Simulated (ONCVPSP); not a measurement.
## Lr ONCV: all-electron and pseudo phase curves

ONCVPSP 4.0.1 input, shortened (lines: element, Z, core and valence counts, functional; n l f; lmax; l rc ep ncon nbas qcut; lloc lpopt rc5 dvloc0; l nproj debl; icmod fcfact rcfact), PBEsol, scalar-relativistic:

```
  Lr 103.00   13    5  -116133      upf
    1    0    2.00
    2    0    2.00
    2    1    6.00
    3    0    2.00
    3    1    6.00
    3    2   10.00
    4    0    2.00
    4    1    6.00
    4    2   10.00
    4    3   14.00
    5    0    2.00
    5    1    6.00
    5    2   10.00
    5    3   14.00
    6    0    2.00
    6    1    6.00
    7    0    2.00
    7    1    1.00
    3
    0    2.05    0.00    4    8    7.70
    1    2.00    0.00    4    7    8.10
    2    2.25    0.08    4    7    4.70
    3    1.45    0.00    3    7   12.40
    4    5    0.95    1.00
    0    2    2.40
    1    2    2.30
    2    2    1.40
    3    1    1.70
    3    4.00    1.40
```

In the d channel the program set the typed energies aside and used 0.050, 1.450 Ha.

The phase is arctan(r·R′/R) of the radial function R(r), unwrapped; energies in Ha, scanned from -4 to 5 Ha. A pole is an energy at which the radial function vanishes at the test radius. The pseudo phase is shifted by a multiple of π to meet the all-electron one at the reference energy, and phase errors are pseudo minus all-electron; the curves can meet again beyond the range given. Levels narrower than the energy grid can be missing from the lists of poles.

Problem. For each channel, where are the poles, and over which energies does the pseudopotential scatter like the atom?

Solution.

```tsv
channel	radius (bohr)	reference energy (Ha)	poles, all-electron	poles, pseudo	unbroken range about the reference energy with phases within 0.05 rad	phase error 1 Ha above the reference energy (rad)
s	2.08	-0.24	-2.55, 3.73	-2.55, 3.67	the whole range	-0.001
p	2.03	-0.07	-0.55	-0.55	the whole range	-0.000
d	2.28	0.05	0.99	0.99, 2.53	below 2.4	-0.000
f	1.47	-0.53	0.15	0.16	below 2.2	+0.006
```

Note: ghosts flagged at negative energy: s at -373.5 eV, p at -109.7 eV; GHOST(+) flagged for d at 68.6 eV. A true bound ghost makes a file unfit for plane-wave use.

Phases in the f channel:

| E (Ha) | all-electron | pseudo |
| --- | --- | --- |
| -3.98 | 1.248 | 1.249 |
| -3.74 | 1.232 | 1.233 |
| -3.50 | 1.213 | 1.215 |
| -3.26 | 1.192 | 1.194 |
| -3.02 | 1.165 | 1.168 |
| -2.78 | 1.133 | 1.136 |
| -2.54 | 1.091 | 1.095 |
| -2.30 | 1.036 | 1.041 |
| -2.06 | 0.960 | 0.965 |
| -1.82 | 0.844 | 0.851 |
| -1.58 | 0.655 | 0.665 |
| -1.34 | 0.321 | 0.333 |
| -1.10 | -0.224 | -0.215 |
| -0.86 | -0.785 | -0.782 |
| -0.62 | -1.140 | -1.140 |
| -0.38 | -1.342 | -1.342 |
| -0.14 | -1.468 | -1.467 |
| 0.10 | -1.555 | -1.552 |
| 0.34 | -1.621 | -1.617 |
| 0.58 | -1.675 | -1.669 |
| 0.82 | -1.723 | -1.714 |
| 1.06 | -1.767 | -1.755 |
| 1.30 | -1.811 | -1.795 |
| 1.54 | -1.857 | -1.835 |
| 1.78 | -1.906 | -1.878 |
| 2.02 | -1.962 | -1.924 |
| 2.26 | -2.028 | -1.976 |
| 2.50 | -2.107 | -2.037 |
| 2.74 | -2.208 | -2.110 |
| 2.98 | -2.339 | -2.199 |
| 3.22 | -2.513 | -2.313 |
| 3.46 | -2.741 | -2.459 |
| 3.70 | -3.023 | -2.647 |
| 3.94 | -3.328 | -2.881 |
| 4.18 | -3.607 | -3.149 |
| 4.42 | -3.831 | -3.418 |
| 4.66 | -4.001 | -3.657 |
| 4.90 | -4.127 | -3.849 |

Time and hardware: the ONCVPSP run behind this took 7.6 s of wall time on one thread (processor not recorded).
